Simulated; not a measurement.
Nb I, 41 electrons, occupied as [Kr] 4d4 5s1 (the NIST ground configuration). Calculated with a radial shooting solver on a logarithmic mesh with Libxc functionals: scalar-relativistic Kohn-Sham, LDA (Slater exchange, Perdew-Wang correlation), spin-unpolarised, spherical densities, finite nucleus; Fermi nuclear charge, rms radius 4.324 fm.

Unscreened Slater integrals over Kohn-Sham orbitals (cm^-1).

integral,value
"F0(4d,4d)",91648
"F2(4d,4d)",43312
"F4(4d,4d)",27496
"F0(4d,5s)",63620
"G2(4d,5s)",16735
"F0(4d,4p)",112350
"F2(4d,4p)",50120
"G1(4d,4p)",60009
"G3(4d,4p)",36021
"F0(4d,4s)",115850
"G2(4d,4s)",40855
"F0(5s,5s)",53839
"F0(5s,4p)",68758
"G1(5s,4p)",4194.7
"F0(5s,4s)",69428
"G0(5s,4s)",2590.5
"F0(4p,4p)",151890
"F2(4p,4p)",79403
"F0(4p,4s)",160350
"G1(4p,4s)",108050
"F0(4s,4s)",170550

Derived for the open shells (J is the average intra-shell exchange parameter used in DFT+U). 4d: Racah B = F2/49 - 5 F4/441 = 572.2 cm^-1, C = 35 F4/441 = 2182 cm^-1, C/B = 3.81, F4/F2 = 0.635, J = (F2 + F4)/14 = 5058 cm^-1.

The calculation behind this took 0.11 s of wall time on one thread (processor not recorded).
